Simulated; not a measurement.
Species: Cs3+. Configuration: [Kr] 4d10 5s2 5p4. Method: Dirac Kohn-Sham, BLYP, spin-unpolarised, spherical densities, point nucleus; open shells are shared between the two j in proportion to 2j + 1; computed with a radial shooting solver on a logarithmic mesh with Libxc functionals.

Normalised radial functions P(r) = r R(r) (large component), r in bohr:

r,4p3/2
0.001851,0.0032
0.002806,0.0071
0.004287,0.0156
0.006499,0.0331
0.00993,0.0690
0.01505,0.1350
0.023,0.2469
0.03487,0.3934
0.05328,0.5058
0.08077,0.4040
0.1234,-0.0813
0.1871,-0.6739
0.2859,-0.5455
0.4334,0.5630
0.6622,1.3398
1.004,0.8800
1.534,0.2183
2.325,0.0180
3.553,0.0003
5.386,0.0000

4p3/2: eigenvalue -185.84 eV, 2 radial nodes at r = 0.117, 0.359 bohr, <r> = 0.748 bohr, 90 % of the charge inside 1.09 bohr.

Timing: the run behind this needed 0.13 s (wall time) on one thread (processor not recorded).
